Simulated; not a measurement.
Consider the atomization: `SB1N=CO1` → B• + C• + 2 H• + N• + O• + S•.

Calculated with an electronic-structure code (gas phase, PBE0-D4/def2-TZVP geometries, no zero-point term in ΔE). CBS: MP2 limit from def2 TZ/QZ plus the TZ coupled-cluster correction, frozen cores. This one scheme is used for every species, atoms too. Functionals use def2-TZVPP. B3LYP here is the variant with VWN-RPA as its local correlation; programs differ in this. HSE06 is defined as in plane-wave codes. Open shells (•) are unrestricted, without spin–orbit coupling. Spin–orbit coupling would lower the free atoms: a little for B, C, O, S. Each species was taken in one conformer, which may not be the lowest.

```tsv
level	ΔE (kJ/mol)	difference from CCSD(T)/CBS
LDA (SPW92)	3487.6	584.4
PBE-D4	3070.0	166.8
revPBE-D4	2966.3	63.1
BLYP-D4	2953.4	50.2
r2SCAN-D4	2947.5	44.3
B97M-V	2951.9	48.7
B3LYP-D4	2918.2	15.0
r2SCANh-D4	2911.1	7.9
r2SCAN0-D4	2858.8	-44.4
HSE06-D4	2962.5	59.3
BHLYP-D4	2769.6	-133.6
ωB97X-V	2940.2	37.0
ωB97M-V	2950.1	46.9
B2PLYP	2891.9	-11.3
PBE-QIDH	2909.8	6.6
PBE	3055.1	151.9
BLYP	2919.7	16.5
r2SCAN	2944.0	40.8
PBE0	2946.2	43.0
r2SCANh	2907.4	4.2
r2SCAN0	2854.7	-48.5
HSE06	2950.9	47.7
BHLYP	2751.7	-151.5
CAM-B3LYP	2916.3	13.1
LC-ωPBE	2932.5	29.3
HF/def2-SVP	1961.9	-941.3
MP2/def2-SVP	2834.3	-68.9
CCSD/def2-SVP	2679.3	-223.9
CCSD(T)/def2-SVP	2735.3	-167.9
HF/def2-TZVPP	1933.6	-969.6
MP2/def2-TZVPP	2927.5	24.3
SCS-MP2/def2-TZVPP	2880.9	-22.3
CCSD/def2-TZVPP	2731.8	-171.4
CCSD(T)/def2-TZVPP	2808.5	-94.7
HF/def2-QZVPP	1938.0	-965.2
MP2/def2-QZVPP	2983.4	80.2
SCS-MP2/def2-QZVPP	2944.1	40.9
HF/CBS(def2)	1938.7	-964.5
MP2/CBS(def2)	3022.2	119.0
CCSD/CBS(def2)	2826.5	-76.7
CCSD(T)/CBS	2903.2	0
```

Largest T1 diagnostic among the species: 0.016.

Leaving LDA and LC-ωPBE aside and taking each functional with its dispersion term where it has one, the values spread over 300.4 kJ/mol, from BHLYP-D4 to PBE-D4. LDA lies +432.5 kJ/mol from PBE without D4, its usual overbinding. From BLYP to BHLYP (50 % exact exchange), in def2-TZVPP and without D4, ΔE moves by −168.0 kJ/mol: exact exchange takes away binding that semilocal exchange gives to molecules.

For atomizations the MP2-based limit and the directly extrapolated one differ by several kJ/mol either way, and by 10 to 25 for some Ge, Se and Sn compounds, so smaller differences from it don't rank the levels.

Wall times of runs on species here (7 atoms): revPBE-D4/def2-TZVPP single point, 2.3 s; PBE-D4/def2-TZVPP single point, 2.8 s; B3LYP-D4/def2-TZVPP single point, 4.2 s; r2SCANh-D4/def2-TZVPP single point, 6 s; MP2/def2-QZVPP single point, 18 s; PBE0-D4/def2-TZVP vibrational analysis, 1.8 min. They ran on 2 threads of Arm Neoverse V1. The hosts were shared, so the times are rough. The program was a development build.
